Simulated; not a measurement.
**Molecular dynamics of F3H3O2W**

The input (input.yaml):

```yaml
crystal:
  periodic: [false, false, false]
  atoms:
    - { symbol: W, position_ang: [0.038987, 0.028998, 0.052167] }
    - { symbol: O, position_ang: [-0.128508, -0.177086, 1.869399] }
    - { symbol: H, position_ang: [-0.830521, -0.303007, 2.49321] }
    - { symbol: O, position_ang: [1.813204, -0.302815, 0.110234] }
    - { symbol: H, position_ang: [2.691228, -0.637434, 0.016821] }
    - { symbol: F, position_ang: [-0.030101, 1.893668, -0.224145] }
    - { symbol: F, position_ang: [-1.825224, 0.086869, 0.027666] }
    - { symbol: H, position_ang: [-0.298404, -1.613988, -0.187788] }
    - { symbol: F, position_ang: [0.026941, -0.078505, -1.810163] }
basis:
  gaussian: { orbitals: def2-SVP }
hamiltonian:
  xc: hf
md:
  timestep: 0.5
  n_steps: 500
  ensemble: nve_milne
  temperature: 500.0
  initial_velocities: maxwell_boltzmann
  seed: 464742
```

Launched with:

```bash
$ dft run input.yaml --threads 2 --pin off --max-ram 3072MiB --backend cpu --events-out ev --progress --plain --runs-dir out
```

It starts from a relaxed structure.

Output, in part (step lines, the closing report, with atoms numbered from 0):

```
md step     0: t =     0.00 fs  T =   500.0 K  F+E_penalty+E_count = -14039.04673610 eV  E_kin = 0.452410 eV  conserved = -14038.59432610 eV  (44 SCF iters)
md step     1: t =     0.50 fs  T =   493.7 K  F+E_penalty+E_count = -14039.04091499 eV  E_kin = 0.446735 eV  conserved = -14038.59417955 eV  (44 SCF iters)
md step     2: t =     1.00 fs  T =   477.1 K  F+E_penalty+E_count = -14039.02598559 eV  E_kin = 0.431669 eV  conserved = -14038.59431654 eV  (43 SCF iters)
md step     3: t =     1.50 fs  T =   455.9 K  F+E_penalty+E_count = -14039.00685936 eV  E_kin = 0.412505 eV  conserved = -14038.59435422 eV  (44 SCF iters)
md step     4: t =     2.00 fs  T =   435.9 K  F+E_penalty+E_count = -14038.98874066 eV  E_kin = 0.394408 eV  conserved = -14038.59433291 eV  (44 SCF iters)
md step     5: t =     2.50 fs  T =   420.8 K  F+E_penalty+E_count = -14038.97506453 eV  E_kin = 0.380733 eV  conserved = -14038.59433137 eV  (44 SCF iters)
md step     6: t =     3.00 fs  T =   411.1 K  F+E_penalty+E_count = -14038.96633626 eV  E_kin = 0.372010 eV  conserved = -14038.59432618 eV  (44 SCF iters)
md step     7: t =     3.50 fs  T =   404.4 K  F+E_penalty+E_count = -14038.96023049 eV  E_kin = 0.365887 eV  conserved = -14038.59434393 eV  (44 SCF iters)
[... lines left out ...]
md step   497: t =   248.50 fs  T =   202.8 K  F+E_penalty+E_count = -14038.77783878 eV  E_kin = 0.183532 eV  conserved = -14038.59430680 eV  (45 SCF iters)
md step   498: t =   249.00 fs  T =   192.7 K  F+E_penalty+E_count = -14038.76868405 eV  E_kin = 0.174340 eV  conserved = -14038.59434455 eV  (46 SCF iters)
md step   499: t =   249.50 fs  T =   188.2 K  F+E_penalty+E_count = -14038.76466878 eV  E_kin = 0.170325 eV  conserved = -14038.59434406 eV  (46 SCF iters)
md step   500: t =   250.00 fs  T =   190.4 K  F+E_penalty+E_count = -14038.76656877 eV  E_kin = 0.172240 eV  conserved = -14038.59432918 eV  (72 SCF iters)
Total energy: -14038.76656877 eV, -515.9151555844 hartree
Atom 0 at     0.027089     0.015352     0.066199 Å, force    -2.501288    -0.411191    -0.847672 eV/Å
Atom 1 at    -0.070698    -0.136120     1.889513 Å, force    -0.157640    -0.992921     0.150016 eV/Å
Atom 2 at    -0.254009    -0.615772     2.709537 Å, force     0.187893     0.700013    -1.050799 eV/Å
Atom 3 at     1.803921    -0.112627     0.007803 Å, force     1.759637    -0.489101     0.074449 eV/Å
Atom 4 at     2.639699    -0.198151    -0.444159 Å, force    -0.413178     0.102938     0.158982 eV/Å
Atom 5 at    -0.046830     1.869621    -0.143285 Å, force     0.081836     0.434299    -0.282328 eV/Å
Atom 6 at    -1.861936     0.251410    -0.101346 Å, force     1.250725    -0.600530     0.080389 eV/Å
Atom 7 at    -0.381431    -1.681000    -0.115765 Å, force     0.095940     0.759937     0.448400 eV/Å
Atom 8 at     0.131195    -0.284771    -1.819313 Å, force    -0.303924     0.496556     1.268564 eV/Å
Dipole moment:     0.922481    -0.505154     0.819644 e Å
```

The steps, from the saved trajectory:

| time (fs) | T (K) | potential energy less start (eV) | conserved less start (meV/atom) |
| --- | --- | --- | --- |
| 0 | 500 | 0.000 | 0.00 |
| 8 | 296 | 0.185 | 0.00 |
| 16 | 240 | 0.235 | 0.00 |
| 24 | 342 | 0.143 | 0.00 |
| 32 | 253 | 0.224 | 0.00 |
| 40 | 156 | 0.311 | 0.00 |
| 48 | 283 | 0.196 | 0.00 |
| 56 | 237 | 0.238 | 0.00 |
| 64 | 123 | 0.341 | 0.00 |
| 72 | 270 | 0.208 | 0.00 |
| 80 | 297 | 0.184 | 0.00 |
| 88 | 168 | 0.301 | 0.00 |
| 96 | 272 | 0.206 | 0.00 |
| 104 | 261 | 0.216 | 0.00 |
| 112 | 217 | 0.256 | 0.00 |
| 120 | 241 | 0.234 | 0.00 |
| 128 | 326 | 0.158 | 0.00 |
| 136 | 295 | 0.185 | 0.00 |
| 144 | 235 | 0.240 | 0.00 |
| 152 | 256 | 0.221 | 0.00 |
| 160 | 272 | 0.207 | 0.00 |
| 168 | 279 | 0.200 | 0.00 |
| 176 | 261 | 0.216 | 0.00 |
| 184 | 238 | 0.237 | 0.00 |
| 192 | 236 | 0.239 | 0.00 |
| 200 | 229 | 0.245 | 0.00 |
| 208 | 304 | 0.177 | 0.00 |
| 216 | 253 | 0.223 | 0.00 |
| 224 | 285 | 0.195 | 0.00 |
| 232 | 280 | 0.199 | 0.00 |
| 240 | 244 | 0.232 | 0.00 |
| 248 | 215 | 0.258 | 0.00 |

All steps were run. The conserved energy stayed within 0.017 meV per atom of its start (net change -0.00033 meV per atom), so the integration is sound. Over the second half the temperature averaged 0.51 of the 500 K drawn at the start: a run that starts near a minimum puts about half its kinetic energy into the potential. A run of 0.25 ps of so small a system gives no equilibrium averages.

The same pairs are bonded in the first frame and the last. Pairs count as bonded within 1.25 times the sum of covalent radii (0.12 Å more for H–H).

Last frame:

```xyz
9
Properties=species:S:1:pos:R:3
W 0.027 0.015 0.066
O -0.071 -0.136 1.889
H -0.254 -0.616 2.709
O 1.804 -0.113 0.008
H 2.640 -0.198 -0.444
F -0.047 1.870 -0.143
F -1.862 0.251 -0.101
H -0.381 -1.681 -0.116
F 0.131 -0.285 -1.819
```

Run time: 16 min on 2 threads of Arm Neoverse V1, on a shared host, peak memory 0.26 GiB.
